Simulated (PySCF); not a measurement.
PySCF input for CrO2Cl2, SMILES [O]=[Cr](=[O])([Cl])[Cl], multiplicity 1, HF/def2-TZVP. Geometry: PBE-D3(BJ)/def2-SVP. The multiplicity is an assumed one; other spin states were not compared. The isomer is the one that the SMILES or the coordinates give; other isomers of the formula were not compared.

```python
import numpy as np
from pyscf import gto, scf, dft, lo
from pyscf.data import radii
from pyscf.prop.polarizability import rks as pol

mol = gto.M(
    atom='''
    Cr   -0.00000000   -0.00000000    0.35689150
    O     0.00000000    1.26619788    1.26236946
    O    -0.00000001   -1.26619789    1.26236945
    Cl   -1.75733580    0.00000000   -0.84597963
    Cl    1.75733581   -0.00000000   -0.84597963
    ''',
    basis='def2-TZVP',
    charge=0,
    spin=0,
    symmetry=True,
    max_memory=1600,
    verbose=4,
)
mf = scf.RHF(mol).density_fit(auxbasis='def2-universal-jkfit')
mf.conv_tol = 1e-10
mf.max_cycle = 100
mf.kernel()
mf.analyze()

# [left out here: the lines that compute and print the populations, bond orders and multipoles]
```

Program output:

```
[...]
MO #95 (A1 #38), energy= 1.99326447755853 occ= 0
MO #96 (A2 #13), energy= 2.05994374749789 occ= 0
MO #97 (B1 #25), energy= 2.08523183132795 occ= 0
MO #98 (B1 #26), energy= 2.10389480930322 occ= 0
MO #99 (A1 #39), energy= 2.10667207488286 occ= 0
MO #100 (B2 #22), energy= 2.11952541043659 occ= 0
MO #101 (A1 #40), energy= 2.12242889602789 occ= 0
MO #102 (A2 #14), energy= 2.14515533514773 occ= 0
MO #103 (B1 #27), energy= 2.15351884149983 occ= 0
MO #104 (B2 #23), energy= 2.20865109447494 occ= 0
MO #105 (A1 #41), energy= 2.21171315548604 occ= 0
MO #106 (B1 #28), energy= 2.23286326986009 occ= 0
MO #107 (B2 #24), energy= 2.24372452222133 occ= 0
MO #108 (A2 #15), energy= 2.27354859270576 occ= 0
MO #109 (A1 #42), energy= 2.31065663056673 occ= 0
MO #110 (B1 #29), energy= 2.37016984797172 occ= 0
MO #111 (B2 #25), energy= 2.37432092822411 occ= 0
MO #112 (A2 #16), energy= 2.3744193552129 occ= 0
MO #113 (A1 #43), energy= 2.37730435400113 occ= 0
MO #114 (B1 #30), energy= 2.37949417483738 occ= 0
MO #115 (B2 #26), energy= 2.41275267714646 occ= 0
MO #116 (A2 #17), energy= 2.42472524380715 occ= 0
MO #117 (A1 #44), energy= 2.43438324834732 occ= 0
MO #118 (A1 #45), energy= 2.45486848044288 occ= 0
MO #119 (B1 #31), energy= 2.46515257985685 occ= 0
MO #120 (B2 #27), energy= 2.49525858063991 occ= 0
MO #121 (B2 #28), energy= 2.55417004935272 occ= 0
MO #122 (B1 #32), energy= 2.55948998512428 occ= 0
MO #123 (A1 #46), energy= 2.57856497420637 occ= 0
MO #124 (A2 #18), energy= 2.58397485156567 occ= 0
MO #125 (A1 #47), energy= 2.63856487201739 occ= 0
MO #126 (B2 #29), energy= 2.68772359860924 occ= 0
MO #127 (A1 #48), energy= 2.69955148343046 occ= 0
MO #128 (A2 #19), energy= 2.71270495804108 occ= 0
MO #129 (B1 #33), energy= 2.7253448006625 occ= 0
MO #130 (A1 #49), energy= 2.75072382297919 occ= 0
MO #131 (A1 #50), energy= 2.88642411596621 occ= 0
MO #132 (B2 #30), energy= 2.88988233263896 occ= 0
MO #133 (B1 #34), energy= 2.89881332489518 occ= 0
MO #134 (A2 #20), energy= 3.04008369811481 occ= 0
MO #135 (A1 #51), energy= 3.07952695793534 occ= 0
MO #136 (B1 #35), energy= 3.09888302906529 occ= 0
MO #137 (B2 #31), energy= 3.17534991749157 occ= 0
MO #138 (A1 #52), energy= 3.30388653506659 occ= 0
MO #139 (A1 #53), energy= 3.35243034245039 occ= 0
MO #140 (B1 #36), energy= 3.35701434792082 occ= 0
MO #141 (B2 #32), energy= 3.4191616568221 occ= 0
MO #142 (A2 #21), energy= 3.45803385037191 occ= 0
MO #143 (B2 #33), energy= 3.46126187313662 occ= 0
MO #144 (B1 #37), energy= 3.70647663194814 occ= 0
MO #145 (A1 #54), energy= 3.74802888938151 occ= 0
MO #146 (A1 #55), energy= 4.41339140110448 occ= 0
MO #147 (B2 #34), energy= 4.41902160279613 occ= 0
MO #148 (A2 #22), energy= 5.46310344122862 occ= 0
MO #149 (B2 #35), energy= 5.46979105381453 occ= 0
MO #150 (A2 #23), energy= 5.48174861310238 occ= 0
MO #151 (B1 #38), energy= 5.48193107006059 occ= 0
MO #152 (B2 #36), energy= 5.48485867099073 occ= 0
MO #153 (A1 #56), energy= 5.48560120770203 occ= 0
MO #154 (A1 #57), energy= 5.50888980294635 occ= 0
MO #155 (B1 #39), energy= 5.52616011897741 occ= 0
MO #156 (B1 #40), energy= 5.74278365730045 occ= 0
MO #157 (B2 #37), energy= 5.76025003347355 occ= 0
MO #158 (A1 #58), energy= 5.78557619866677 occ= 0
MO #159 (A2 #24), energy= 5.80487936163236 occ= 0
MO #160 (B2 #38), energy= 6.37177449694659 occ= 0
MO #161 (A1 #59), energy= 6.41328390129448 occ= 0
MO #162 (A2 #25), energy= 6.65737965480661 occ= 0
MO #163 (B2 #39), energy= 6.69145355578629 occ= 0
MO #164 (A1 #60), energy= 6.74735544249791 occ= 0
MO #165 (B1 #41), energy= 6.76809626335475 occ= 0
MO #166 (B2 #40), energy= 6.88008688321151 occ= 0
MO #167 (B1 #42), energy= 6.94184404375725 occ= 0
MO #168 (A2 #26), energy= 7.00944909956513 occ= 0
MO #169 (A1 #61), energy= 7.09130959014701 occ= 0
MO #170 (A1 #62), energy= 7.50618223313788 occ= 0
MO #171 (B2 #41), energy= 7.57451122999963 occ= 0
MO #172 (B1 #43), energy= 11.4518628969184 occ= 0
MO #173 (B2 #42), energy= 11.4550256413811 occ= 0
MO #174 (A2 #27), energy= 11.4931866850924 occ= 0
MO #175 (A1 #63), energy= 11.4995302789126 occ= 0
MO #176 (A1 #64), energy= 11.6351811116445 occ= 0
MO #177 (B1 #44), energy= 11.6824434983513 occ= 0
MO #178 (B1 #45), energy= 25.6782073549722 occ= 0
MO #179 (A1 #65), energy= 25.7512048003937 occ= 0
MO #180 (A1 #66), energy= 45.0461912474688 occ= 0
MO #181 (B2 #43), energy= 45.0726646907874 occ= 0
 ** Mulliken pop on meta-lowdin orthogonal AOs  **
 ** Mulliken pop  **
pop of  0 Cr 1s           2.00000
pop of  0 Cr 2s           1.99996
pop of  0 Cr 3s           1.99928
pop of  0 Cr 4s           0.36261
pop of  0 Cr 5s           0.00662
pop of  0 Cr 6s           0.00064
pop of  0 Cr 2px          2.00000
pop of  0 Cr 2py          1.99999
pop of  0 Cr 2pz          1.99999
pop of  0 Cr 3px          1.99758
pop of  0 Cr 3py          1.99623
pop of  0 Cr 3pz          1.99688
pop of  0 Cr 4px          0.01519
pop of  0 Cr 4py          0.00576
pop of  0 Cr 4pz          0.00962
pop of  0 Cr 5px          0.00743
pop of  0 Cr 5py          0.00360
pop of  0 Cr 5pz          0.00532
pop of  0 Cr 3dxy         0.76838
pop of  0 Cr 3dyz         0.95583
pop of  0 Cr 3dz^2        0.50474
pop of  0 Cr 3dxz         0.91695
pop of  0 Cr 3dx2-y2      0.83529
pop of  0 Cr 4dxy         0.00046
pop of  0 Cr 4dyz         0.00868
pop of  0 Cr 4dz^2        0.00119
pop of  0 Cr 4dxz         0.00127
pop of  0 Cr 4dx2-y2      0.00560
pop of  0 Cr 5dxy         0.00069
pop of  0 Cr 5dyz         0.00192
pop of  0 Cr 5dz^2        0.00092
pop of  0 Cr 5dxz         0.00186
pop of  0 Cr 5dx2-y2      0.00176
pop of  0 Cr 6dxy         0.00074
pop of  0 Cr 6dyz         0.00043
pop of  0 Cr 6dz^2        0.00090
pop of  0 Cr 6dxz         0.00049
pop of  0 Cr 6dx2-y2      0.00047
pop of  0 Cr 4f-3         0.00083
pop of  0 Cr 4f-2         0.00131
pop of  0 Cr 4f-1         0.00191
pop of  0 Cr 4f+0         0.00080
pop of  0 Cr 4f+1         0.00036
pop of  0 Cr 4f+2         0.00137
pop of  0 Cr 4f+3         0.00116
pop of  1 O 1s            1.99999
pop of  1 O 2s            1.87096
pop of  1 O 3s            0.00261
pop of  1 O 4s            0.00017
pop of  1 O 5s            0.00005
pop of  1 O 2px           1.41353
pop of  1 O 2py           1.45800
pop of  1 O 2pz           1.65444
pop of  1 O 3px           0.00295
pop of  1 O 3py           0.00154
pop of  1 O 3pz           0.00247
pop of  1 O 4px           0.00079
pop of  1 O 4py           0.00074
pop of  1 O 4pz           0.00089
pop of  1 O 3dxy          0.00329
pop of  1 O 3dyz          0.00354
pop of  1 O 3dz^2         0.00303
pop of  1 O 3dxz          0.00190
pop of  1 O 3dx2-y2       0.00251
pop of  1 O 4dxy          0.00026
pop of  1 O 4dyz          0.00019
pop of  1 O 4dz^2         0.00027
pop of  1 O 4dxz          0.00018
pop of  1 O 4dx2-y2       0.00014
pop of  1 O 4f-3          0.00005
pop of  1 O 4f-2          0.00010
pop of  1 O 4f-1          0.00014
pop of  1 O 4f+0          0.00005
pop of  1 O 4f+1          0.00000
pop of  1 O 4f+2          0.00010
pop of  1 O 4f+3          0.00005
pop of  2 O 1s            1.99999
pop of  2 O 2s            1.87096
pop of  2 O 3s            0.00261
pop of  2 O 4s            0.00017
pop of  2 O 5s            0.00005
pop of  2 O 2px           1.41353
pop of  2 O 2py           1.45800
pop of  2 O 2pz           1.65444
pop of  2 O 3px           0.00295
pop of  2 O 3py           0.00154
pop of  2 O 3pz           0.00247
pop of  2 O 4px           0.00079
pop of  2 O 4py           0.00074
pop of  2 O 4pz           0.00089
pop of  2 O 3dxy          0.00329
pop of  2 O 3dyz          0.00354
pop of  2 O 3dz^2         0.00303
pop of  2 O 3dxz          0.00190
pop of  2 O 3dx2-y2       0.00251
pop of  2 O 4dxy          0.00026
pop of  2 O 4dyz          0.00019
pop of  2 O 4dz^2         0.00027
pop of  2 O 4dxz          0.00018
pop of  2 O 4dx2-y2       0.00014
pop of  2 O 4f-3          0.00005
pop of  2 O 4f-2          0.00010
pop of  2 O 4f-1          0.00014
pop of  2 O 4f+0          0.00005
pop of  2 O 4f+1          0.00000
pop of  2 O 4f+2          0.00010
pop of  2 O 4f+3          0.00005
pop of  3 Cl 1s           2.00000
pop of  3 Cl 2s           1.99995
pop of  3 Cl 3s           1.91134
pop of  3 Cl 4s           0.00240
pop of  3 Cl 5s           0.00010
pop of  3 Cl 2px          1.99999
pop of  3 Cl 2py          2.00000
pop of  3 Cl 2pz          1.99999
pop of  3 Cl 3px          1.70493
pop of  3 Cl 3py          1.94104
pop of  3 Cl 3pz          1.77163
pop of  3 Cl 4px          0.00094
pop of  3 Cl 4py          0.00071
pop of  3 Cl 4pz          0.00073
pop of  3 Cl 5px          0.00066
pop of  3 Cl 5py          0.00021
pop of  3 Cl 5pz          0.00037
pop of  3 Cl 6px          0.00011
pop of  3 Cl 6py          0.00006
pop of  3 Cl 6pz          0.00008
pop of  3 Cl 3dxy         0.00258
pop of  3 Cl 3dyz         0.00093
pop of  3 Cl 3dz^2        0.00304
pop of  3 Cl 3dxz         0.01156
pop of  3 Cl 3dx2-y2      0.00688
pop of  3 Cl 4dxy         0.00038
pop of  3 Cl 4dyz         0.00011
pop of  3 Cl 4dz^2        0.00038
pop of  3 Cl 4dxz         0.00061
pop of  3 Cl 4dx2-y2      0.00045
pop of  3 Cl 4f-3         0.00015
pop of  3 Cl 4f-2         0.00015
pop of  3 Cl 4f-1         0.00001
pop of  3 Cl 4f+0         0.00014
pop of  3 Cl 4f+1         0.00033
pop of  3 Cl 4f+2         0.00042
pop of  3 Cl 4f+3         0.00022
pop of  4 Cl 1s           2.00000
pop of  4 Cl 2s           1.99995
pop of  4 Cl 3s           1.91134
pop of  4 Cl 4s           0.00240
pop of  4 Cl 5s           0.00010
pop of  4 Cl 2px          1.99999
pop of  4 Cl 2py          2.00000
pop of  4 Cl 2pz          1.99999
pop of  4 Cl 3px          1.70493
pop of  4 Cl 3py          1.94104
pop of  4 Cl 3pz          1.77163
pop of  4 Cl 4px          0.00094
pop of  4 Cl 4py          0.00071
pop of  4 Cl 4pz          0.00073
pop of  4 Cl 5px          0.00066
pop of  4 Cl 5py          0.00021
pop of  4 Cl 5pz          0.00037
pop of  4 Cl 6px          0.00011
pop of  4 Cl 6py          0.00006
pop of  4 Cl 6pz          0.00008
pop of  4 Cl 3dxy         0.00258
pop of  4 Cl 3dyz         0.00093
pop of  4 Cl 3dz^2        0.00304
pop of  4 Cl 3dxz         0.01156
pop of  4 Cl 3dx2-y2      0.00688
pop of  4 Cl 4dxy         0.00038
pop of  4 Cl 4dyz         0.00011
pop of  4 Cl 4dz^2        0.00038
pop of  4 Cl 4dxz         0.00061
pop of  4 Cl 4dx2-y2      0.00045
pop of  4 Cl 4f-3         0.00015
pop of  4 Cl 4f-2         0.00015
pop of  4 Cl 4f-1         0.00001
pop of  4 Cl 4f+0         0.00014
pop of  4 Cl 4f+1         0.00033
pop of  4 Cl 4f+2         0.00042
pop of  4 Cl 4f+3         0.00022
 [note: PySCF takes these on meta-Lowdin orbitals]
 ** Mulliken atomic charges  **
charge of    0Cr =      1.57700
charge of    1O =     -0.42494
charge of    2O =     -0.42494
charge of    3Cl =     -0.36356
charge of    4Cl =     -0.36356
Dipole moment(X, Y, Z, Debye):  0.00000,  0.00000, -0.67527
Mulliken charges [ 1.6256 -0.5004 -0.5004 -0.3124 -0.3124] spin [0. 0. 0. 0. 0.]
lowdin charges [ 0.0197 -0.1743 -0.1743  0.1644  0.1644] spin [0. 0. 0. 0. 0.]
meta_lowdin charges [ 1.577  -0.4249 -0.4249 -0.3636 -0.3636] spin [0. 0. 0. 0. 0.]
IAO charges [ 1.7198 -0.4639 -0.4639 -0.3961 -0.3961] spin [0. 0. 0. 0. 0.]
bond order Cr1-O2: Mayer 1.906, Wiberg (Lowdin) 2.608
bond order Cr1-O3: Mayer 1.906, Wiberg (Lowdin) 2.608
bond order O2-O3: Mayer 0.139, Wiberg (Lowdin) 0.180
bond order Cr1-Cl4: Mayer 0.952, Wiberg (Lowdin) 1.656
bond order O2-Cl4: Mayer 0.075, Wiberg (Lowdin) 0.112
bond order O3-Cl4: Mayer 0.075, Wiberg (Lowdin) 0.112
bond order Cr1-Cl5: Mayer 0.952, Wiberg (Lowdin) 1.656
bond order O2-Cl5: Mayer 0.075, Wiberg (Lowdin) 0.112
bond order O3-Cl5: Mayer 0.075, Wiberg (Lowdin) 0.112
dipole / D [ 0.      0.     -0.6753] traceless quadrupole (Buckingham) / D A [[ 2.1471 -0.      0.    ]
 [-0.     -1.534  -0.    ]
 [ 0.     -0.     -0.6131]]
ESP charges [ 0.321  -0.1259 -0.1259 -0.0346 -0.0346]
Isotropic polarizability 62.0333367541
Polarizability anisotropy 17.9060706895
```

Self-consistency was reached.
